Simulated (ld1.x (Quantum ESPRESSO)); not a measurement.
Varying the ultrasoft potential for Ra (Z = 88)

Base potential:

* Element: Ra
* Generator: ld1.x (Quantum ESPRESSO) 7.5
* Type: ultrasoft
* Functional: PBE
* Relativity: scalar-relativistic
* Frozen core: [Xe] 4f14 5d10
* Valence charge: 10
* Reference configuration: 6s2 6p6 6d0 7s2 7p0
* Partial waves: 6s (bound): rcut 2.35, rcutus 3.25 bohr; 7s (bound): rcut 2.35, rcutus 3.25 bohr; 6p (bound): rcut 2.70, rcutus 3.20 bohr; 7p (bound, empty): rcut 2.70, rcutus 3.20 bohr; 6d (bound, empty): rcut 0.80, rcutus 1.10 bohr; 6d channel at 0.25 Ry: rcut 0.80, rcutus 1.10 bohr
* Local potential: all-electron potential smoothed inside 1.10 bohr (lloc = -2)
* Core correction: Bessel-smoothed model core inside 1.00 bohr
* Augmentation charge: PSQ, inside the norm-conserving radii

All-electron outer shells of the reference configuration (PBE, scalar-relativistic, ld1.x):

| shell | level (eV) | outermost node (bohr) | outermost maximum (bohr) |
| --- | --- | --- | --- |
| 5p | -159.62 | 0.43 | 0.77 |
| 5d | -69.20 | 0.46 | 0.88 |
| 6s | -34.97 | 0.86 | 1.53 |
| 6p | -16.58 | 0.98 | 1.84 |
| 7s | -3.28 | 2.00 | 4.10 |
| 6d | -1.31 | 1.22 | 3.03 |
| 7p | -1.01 | 2.56 | 5.74 |

Cutoffs, loose and tight: the cutoffs (Ry, on a coarse ladder) from which the occupation-weighted sum of valence levels, in a spherical-Bessel basis at the reference potential, stays within 10 and 1 mRy of its value at 400 Ry. They do not see the model core or the augmentation charge, which bear on the density cutoff. Test errors are all-electron minus pseudo excitation energies from the reference, over the configurations 6s2 6p6 6d0 7s1 7p0; 6s2 6p6 6d0 7s0 7p0; 6s2 6p6 6d0 7s1.5 7p0; 6s1 6p6 6d0 7s2 7p0; 6s2 6p6 6d0 7s0 7p1; 6s2 6p6 6d0 7s0 7p2; 6s2 6p6 6d0 7s1 7p1. A dash means not determined; rows that change the core or the reference have their own tests. The largest error is taken over the tests solved by every variant that gives reliable tests at all: 6s2 6p6 6d0 7s0 7p0; 6s2 6p6 6d0 7s1 7p0; 6s2 6p6 6d0 7s1.5 7p0.

A true bound ghost makes a file unfit for plane-wave use even where its test errors are small: the radial tests pick states by their node count and pass the ghost by.

Cutoffs are not given where the Bessel-basis levels miss the radial ones by over 6 mRy, ghosts where they miss by over 20 mRy; a channel whose overlap is not positive is not tested.

For the base: The 6d radius (1.10 bohr) lies inside the outermost node of the all-electron wave (1.22 bohr), which a nodeless pseudo-wave cannot match soundly.

A file whose overlap is not positive is unfit for use, and its test errors describe a broken file.

```csv
change,outcome,bound ghosts,largest test error (meV)
base,"generated, overlap not positive","d (s, p not tested, overlap not positive)",-28
fully relativistic,failed: chargeps: negative rho,–,–
"waves 6d (bound): rcut 0.80, rcutus 1.04 bohr; 6d channel at 0.25 Ry: rcut 0.80, rcutus 1.04 bohr","generated, overlap not positive","d (s, p not tested, overlap not positive)",-28
"waves 6p (bound): rcut 2.70, rcutus 3.92 bohr; 7p (bound): rcut 2.70, rcutus 3.92 bohr",failed: chargeps: negative rho,–,–
functional LDA (PZ),failed: chargeps: negative rho,–,–
"core [Rn], valence charge 2; reference 6d0.5 7s1.5 7p0; waves now 7s (bound): rcut 3.10, rcutus 3.40 bohr; 7s channel at 3.25 Ry: rcut 3.10, rcutus 3.40 bohr; 7p (bound): rcut 3.55, rcutus 4.45 bohr; 7p channel at 0.6 Ry: rcut 3.55, rcutus 4.45 bohr; 6d (bound): rcut 3.65, rcutus 4.75 bohr; 6d channel at 0.25 Ry: rcut 3.65, rcutus 4.75 bohr; local potential all-electron potential smoothed inside 4.40 bohr (lloc = -1); core correction Bessel-smoothed model core inside 3.45 bohr",failed: chargeps: negative rho,–,–
```

(1) What comes out with this change to the base: local potential all-electron potential smoothed inside 1.84 bohr (lloc = -2)?

(2) What comes out with this change to the base: type PAW; local potential all-electron potential smoothed inside 1.90 bohr (lloc = -1); augmentation GAUSS, radius 0.65 bohr?

Results:

(1) outcome: generated, overlap not positive; bound ghosts: d (p not tested, overlap not positive); largest test error (meV): -9.6. A file whose overlap is not positive is unfit for use, and its test errors describe a broken file.

(2) outcome: failed: new_paw_hamiltonian: negative rho. Cause: the spherical valence density built from the smooth waves and the augmentation charge turned negative at some radius.

Time and hardware: 8 timed runs behind this (5 unconverged or failed) lasted 0.24 to 3.5 s of wall time each (median 0.33 s), on one thread (processor not recorded).
